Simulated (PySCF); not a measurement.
States of one metal complex from SC-NEVPT2 in the d shell, PySCF, above the ground state:

| 2S+1 | degeneracy | energy / cm⁻¹ | f (electric dipole) |
| --- | --- | --- | --- |
| 5 | 2 | 0 | – |
| 5 | 3 | 8227 | 1.4e-03 |
| 3 | 3 | 10391 | – |
| 3 | 3 | 17444 | – |
| 3 | 2 | 18450 | – |
| 3 | 3 | 18568 | – |
| 1 | 2 | 19601 | – |
| 1 | 3 | 20297 | – |
| 3 | 1 | 21129 | – |
| 3 | 1 | 21600 | – |
| 3 | 2 | 24875 | – |
| 1 | 1 | 26161 | – |

Which of these complexes, all computed at model or optimised geometries, gave the data?
A. [Fe(CN)4]2- (d6, tetrahedral)
B. [CrF4]2- (d4, square planar)
C. Fe(NH2)2 (d6, linear)
D. [CrF4]2- (d4, tetrahedral)

A. [Fe(CN)4]2- (d6, tetrahedral) has 5E, then 5T2 at 8227, 3T1 at 10391 cm⁻¹ (NEVPT2). The others: Fe(NH2)2 (d6, linear) has 5Ag, then 5B1g at 186, 5B2g at 3171 cm⁻¹ (NEVPT2); [CrF4]2- (d4, tetrahedral) has 5T2, then 5E at 4727, 3T1 at 14318 cm⁻¹ (NEVPT2); [CrF4]2- (d4, square planar) has 5B1g, then 5B2g at 15543, 3Eg at 16770 cm⁻¹ (NEVPT2).

On [Fe(CN)4]2-: The geometry is a model, and the complex may not exist in this form. The ground state is orbitally degenerate in this regular structure, which would distort (Jahn–Teller). NEVPT2 lifts 5T2 from 6017 to 8227 cm⁻¹; on the d shell alone such lifts tend to overshoot.

Timing: 4 timed runs behind this (inputs of 5 to 9 atoms) took 6.2 to 18 s of wall time each, on one thread of Arm Neoverse V1 or Arm Neoverse V2. The hosts were shared with other jobs, which can slow a run.
